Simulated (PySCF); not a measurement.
From a computed spectrum to the compound

A species of 19 atoms with charge 0 has these harmonic modes (B3LYP, small Gaussian bases with core potentials, PySCF 2.14.0):

```csv
cm⁻¹,km/mol,symmetry
60,4.3,e
60,4.3,e
65,0.7,e
65,0.7,e
66,0.0,a1
69,1.7,a2
147,21.9,a2
213,65.0,e
213,65.0,e
275,21.7,a2
287,0.0,a1
297,115.1,e
297,115.1,e
308,23.5,e
308,23.5,e
546,0.0,a1
552,0.0,e
552,0.0,e
708,21.0,e
708,21.0,e
730,35.9,a2
734,138.7,e
734,138.7,e
744,0.0,a1
1041,0.0,a2
1042,0.7,e
1042,0.7,e
1134,27.2,e
1134,27.2,e
1143,199.2,a2
1155,5.3,e
1155,5.3,e
1158,0.0,a1
1305,35.4,e
1305,35.4,e
1312,364.0,a2
1430,125.9,e
1430,125.9,e
1432,0.0,a1
1628,54.9,e
1628,54.9,e
1646,593.7,a2
3006,162.4,e
3006,162.4,e
3008,0.0,a1
3618,8.6,e
3618,8.6,e
3618,105.8,a2
3620,12.5,e
3620,12.5,e
3620,0.0,a1
```

Q: Which species is it, and in which structure?

A: Er(amd)3 (singlet in the valence; each metal's 4f electrons, 11 of them, lie in its core potential, out of spins and levels):
```xyz
19

Er    0.0000    0.0000    0.0000
N     2.0950   -0.4243    1.0534
N     2.0950    0.4243   -1.0534
C     2.7779    0.0000    0.0000
H     3.8874    0.0000    0.0000
H     2.6588   -0.7371    1.8362
H     2.6588    0.7371   -1.8362
N    -0.6800    2.0264    1.0534
N    -1.4149    1.6022   -1.0534
C    -1.3889    2.4057    0.0000
H    -1.9437    3.3666    0.0000
H    -0.6911    2.6711    1.8362
H    -1.9677    1.9340   -1.8362
N    -1.4149   -1.6022    1.0534
N    -0.6800   -2.0264   -1.0534
C    -1.3889   -2.4057    0.0000
H    -1.9437   -3.3666    0.0000
H    -1.9677   -1.9340    1.8362
H    -0.6910   -2.6711   -1.8362
```
Ideal gas at 298.15 K and 1 bar: S = 493.9 J/(mol K), Cp = 196.0 J/(mol K), H − H(0 K) = 37.7 kJ/mol (rigid rotor, harmonic modes, spin degeneracy alone, that of the 4f electrons in the core included; the modes under 60 cm⁻¹ make these uncertain). An lcecp potential fixes the number of 4f electrons, so in runs with it no electron can move into or out of that shell.
 This is one of several that fit.

Time and hardware: the PySCF run behind this (19 atoms in its input) took 5 min on 4 threads of Intel Xeon Platinum 8488C (Sapphire Rapids). The host was shared with other jobs, which can slow a run.
